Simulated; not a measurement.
The cluster Nb3C3, relaxed as a doublet with UKS PBE0-D4/def2-SVP, starting from the GFN1-xTB geometry. Force threshold 0.02 eV/Å.

In the def2 sets Nb takes a core potential; there is no spin–orbit coupling. Another isomer (doublet) lies 0.44 eV lower at PBE0-D4/def2-TZVP; other spin states weren't run for this one.

Start:

```xyz
6

Nb    0.292   -1.442   -0.409
Nb    0.783    1.042    0.343
Nb   -0.237    0.450   -2.131
C    -0.429   -1.677    1.576
C    -0.286    2.090   -0.993
C    -0.122   -0.462    1.614
```

| step | energy (eV) | largest force component (eV/Å) | SCF passes |
| --- | --- | --- | --- |
| 1 | -7747.2011 | 3.185 | 61 |
| 2 | -7747.8896 | 2.036 | 55 |
| 3 | -7748.1159 | 0.604 | 50 |
| 4 | -7748.1820 | 0.763 | 63 |
| 5 | -7748.2092 | 0.338 | 57 |
| 6 | -7748.2143 | 0.102 | 54 |
| 7 | -7748.2151 | 0.032 | 54 |
| 8 | -7748.2151 | 0.018 | 33 |

Force components are those of the run's own axes.

End:

```xyz
6

Nb    0.564   -1.344   -0.322
Nb    0.932    1.023    0.366
Nb   -0.513    0.350   -1.890
C    -0.527   -1.601    1.372
C    -0.209    1.899   -0.880
C    -0.247   -0.326    1.354
```

By distances, no bond broke or formed. The bond that changes most is Nb1–C6, from 2.29 to 2.12 Å (atoms count from 1).

No frequencies were taken in this run, so the end may be a saddle point.

It took 45 s on 4 threads of Arm Neoverse V2 on a shared host.
